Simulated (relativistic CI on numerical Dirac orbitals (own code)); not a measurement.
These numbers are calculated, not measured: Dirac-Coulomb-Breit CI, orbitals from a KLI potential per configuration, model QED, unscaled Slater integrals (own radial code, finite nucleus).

Configuration list (outside the closed core [Ar] 3d10): 4s2.4p4, 4s.4p5, 4s2.4p3.4d, 4p6, 4s2.4p3.4f, 4s.4p4.4d, 4s.4p4.4f, 4s2.4p2.4d.4f, 4p5.4d, 4s.4p3.4d2, 4p5.4f, 4s.4p3.4f2, 4p4.4d.4f, 4s2.4p3.5s, 4s2.4p2.4f.5s, 4s2.4p3.5p, 4p5.5s, 4s.4p3.4d.5s, 4s2.4p3.5d, 4s.4p4.5s, 4s2.4p3.5f, 4s.4p4.5p, 4s2.4p3.5g, 4p4.4f.5s, 4s.4p4.5d, 4s.4p4.5f, 4s2.4p3.6s, 4s2.4p2.4d2, 4s2.4p.4d3, 4s2.4p.4d2.4f, 4s.4p2.4d3, 4s.4p2.4d2.4f, 4s2.4p.4d2.5s, 4s2.4p2.4f2, 4s2.4p.4d.4f2, 4s2.4p.4f3, 4s.4p2.4d.4f2, 4s.4p2.4f3, 4s2.4p.4f2.5s, 4s2.4p2.5s2, 4s2.4p.4d.5s2, 4s2.4p.4f.5s2, 4s.4p2.4d.5s2, 4s.4p2.4f.5s2. Double excitations out of closed p, d and f shells are left out; levels of such configurations are missing from the list, as are those of other unlisted configurations, and high levels can miss mixing partners. These lack a partner that the ground configuration has and come out too high: 4s2.4p3.5p, 4s2.4p3.5d, 4s.4p4.5s, 4s2.4p3.5f, 4s.4p4.5p.

At this charge energies of transitions that change n are usually good to better than 1 %, and those within a shell (Δn = 0) to a few per cent.

Outline of the computed level scheme of Th LVII. Lowest level of each configuration: 4s2.4p4 3P_2 at 0.000 eV; 4s2.4p3.4d 3D°_2 at 211.400 eV; 4s.4p5 3P°_2 at 416.405 eV; 4s2.4p2.4d2 3F_2 at 429.590 eV; 4s2.4p3.4f 3G_3 at 517.332 eV.

Some strong electric-dipole decays among the lowest 45 levels: 4s2.4p3.4d 3S°_1 → 4s2.4p4 3P_2 (8.1e+12 s⁻¹); 4s2.4p3.4d 3P°_2 → 4s2.4p4 3P_2 (7.0e+12 s⁻¹); 4s2.4p3.4d 3D°_1 → 4s2.4p4 1S_0 (6.9e+12 s⁻¹); 4s2.4p3.4d 3D°_3 → 4s2.4p4 3P_2 (6.0e+12 s⁻¹); 4s.4p5 1P°_1 → 4s2.4p4 3P_2 (1.9e+12 s⁻¹); 4s.4p5 3P°_2 → 4s2.4p4 3P_2 (1.5e+12 s⁻¹); 4s2.4p3.4d 3D°_3 → 4s2.4p4 3P_2 (1.2e+12 s⁻¹); 4s.4p5 1P°_1 → 4s2.4p4 1S_0 (8.9e+11 s⁻¹).

LS names give the leading component of a level, which can be under half, so a name can repeat, a term be missing and a line seem to break the LS rules.

The run behind this took 37 s of wall time on one thread of Intel Xeon Platinum 8259CL (Skylake/Cascade Lake). The host was shared with other jobs.
